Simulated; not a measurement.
`C[O][GeH]` + `CC(C)[CH2][AlH2]` → `C[CH](C)[GeH]` + `CO[CH2][AlH2]`  (redistribution)

Program: an electronic-structure code. Geometries: PBE0-D4/def2-TZVP. ΔE: electronic, gas phase. CBS: MP2 limit from def2 TZ/QZ plus the TZ coupled-cluster correction, frozen cores. Functionals use def2-TZVPP. For Ge outer-core shells are correlated without core-valence functions, which leaves a few kJ/mol of doubt a bond. Scalar relativity is left out up to krypton. One conformer a species, not always the lowest.

```json
{"level": "r2SCAN0-D4", "ΔE (kcal/mol)": "39.2"}
{"level": "PBE0", "ΔE (kcal/mol)": "37.9"}
{"level": "r2SCAN0", "ΔE (kcal/mol)": "39.1"}
{"level": "CCSD/def2-TZVPP", "ΔE (kcal/mol)": "38.3"}
```

(1) What does CCSD(T)/CBS give? (An estimate is asked.)

(2) What do rigid-rotor, harmonic-oscillator terms from PBE0-D4/def2-TZVP frequencies (298.15 K, 1 bar) make of the CCSD(T)/CBS value? (Best estimate.)

Largest T1 diagnostic among the species: 0.016.

## Answers

(1) Computed: +38.8 kcal/mol. The listed levels differ from it by 0.4, -0.9, 0.3, -0.5 kcal/mol.

(2) The program gave: ΔZPE = -0.9 kcal/mol, ΔH = +38.2 kcal/mol, ΔS = 16 J/(mol·K), ΔG = +37.1 kcal/mol.

From r2SCAN to r2SCAN0 (25 % exact exchange), in def2-TZVPP and without D4, ΔE moves by −0.9 kcal/mol. Leaving LDA and LC-ωPBE aside and taking each functional with its dispersion term where it has one, the values, not all of them listed here, spread over 3.3 kcal/mol, from HSE06-D4 to B97M-V. LDA lies +1.2 kcal/mol from PBE without D4.

CCSD(T)/CBS has its own doubt, a few kJ/mol and more with outer-core shells, so smaller differences from it don't rank the levels.

Wall-clock times of runs on species here (7 to 16 atoms): LC-wPBE/def2-TZVPP single point (2 runs), 2.4 to 3.8 s each; r2SCAN0-D4/def2-TZVPP single point (4 runs), 4.3 to 12 s each; PBE0-D4/def2-TZVP relaxation (4 runs), 17 s to 2.6 min each; CCSD(T)/def2-TZVPP single point (4 runs), 47 s to 27 min each. They ran on 2 to 4 threads of Arm Neoverse V1 or Arm Neoverse V2 (where recorded). Some hosts were shared with other jobs. The program was a development build.
